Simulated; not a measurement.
All-electron atom: Am IV in [Xe] 4f14 5d10 5f6 6s1.75 6p6 7s0.25 (fractional occupations, a model configuration). All-electron calculation, scalar-relativistic Kohn-Sham, XLYP, spin-polarised, spherical densities, finite nucleus; open shells are filled with parallel spins first (spin-orbit coupling, left out, can overturn this in heavy ions); Fermi nuclear charge, rms radius 5.9048 fm. Program: a radial shooting solver on a logarithmic mesh with Libxc functionals.

X-ray form factor f0, the Fourier transform of the density (f0(0) = 92):

| sin(theta)/lambda (1/angstrom) | f0 (electrons) |
|---|---|
| 0.05 | 91.051 |
| 0.1 | 88.412 |
| 0.15 | 84.592 |
| 0.2 | 80.166 |
| 0.25 | 75.607 |
| 0.3 | 71.223 |
| 0.4 | 63.494 |
| 0.5 | 57.158 |
| 0.6 | 51.858 |
| 0.8 | 43.342 |
| 1 | 36.860 |
| 1.25 | 30.630 |
| 1.5 | 25.642 |
| 2 | 18.526 |

Time and hardware: the calculation behind this took 0.54 s of wall time on one thread of Intel Xeon Platinum 8259CL. The host was shared with other jobs.
